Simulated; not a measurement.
Results of a calculation; reference values are marked as such.
Problem. All-electron atom: Fr I in [Hg] 6p5.5 7s1.5 (fractional occupations, a model configuration). Code: a radial shooting solver on a logarithmic mesh with Libxc functionals. Model: scalar-relativistic Kohn-Sham, PBE, spin-polarised, spherical densities, finite nucleus; open shells are filled with parallel spins first (spin-orbit coupling, left out, can overturn this in heavy ions); Fermi nuclear charge, rms radius 5.6951 fm. Some entries of the table are withheld. Estimate them.

orbital,occ.,eigenvalue (eV),<1/r> (bohr^-1)
1s up,1,-101310.9,111.3
1s down,1,-101310.9,111.3
2s up,1,-18537.54,26.21
2s down,1,-18537.54,26.21
2p up,3,-15678.17,22.50
2p down,3,-15678.16,22.50
3s up,1,-4574.503,9.697
3s down,1,-4574.494,9.697
3p up,3,-3768.163,8.639
3p down,3,-3768.153,8.639
3d up,5,-3006.021,8.065
3d down,5,-3006.012,8.065
4s up,1,-1108.291,4.207
4s down,1,-1108.276,4.207
4p up,3,-844.2310,3.747
4p down,3,-844.2151,3.747
4d up,5,-557.5282,3.380
4d down,5,-557.5103,3.380
4f up,7,-246.3191,3.019
4f down,7,-246.2997,3.019
5s up,1,-223.6333,1.840
5s down,1,-223.5927,1.840
5p up,3,-145.6560,1.588
5p down,3,-145.6159,1.588
5d up,5,-59.7212,1.272
5d down,5,-59.6473,1.273
6s up,1,-30.3553,0.7409
6s down,1,-30.0354,0.7425
6p up,3,(1),0.5750
6p down,2.5,(2),0.5755
7s up,1,-2.8294,0.2426
7s down,0.5,-2.5381,0.2402
7p up,0,(3),0.1639
6d up,0,(4),0.2534
7p down,0,(5),0.1575
6d down,0,(6),0.2431

Solution. 
(1) 6p up eigenvalue (eV): -13.8860
(2) 6p down eigenvalue (eV): -13.5094
(3) 7p up eigenvalue (eV): -0.9122
(4) 6d up eigenvalue (eV): -0.8382
(5) 7p down eigenvalue (eV): -0.6949
(6) 6d down eigenvalue (eV): -0.5441

The run behind this took 0.46 s of wall time on one thread (processor not recorded).
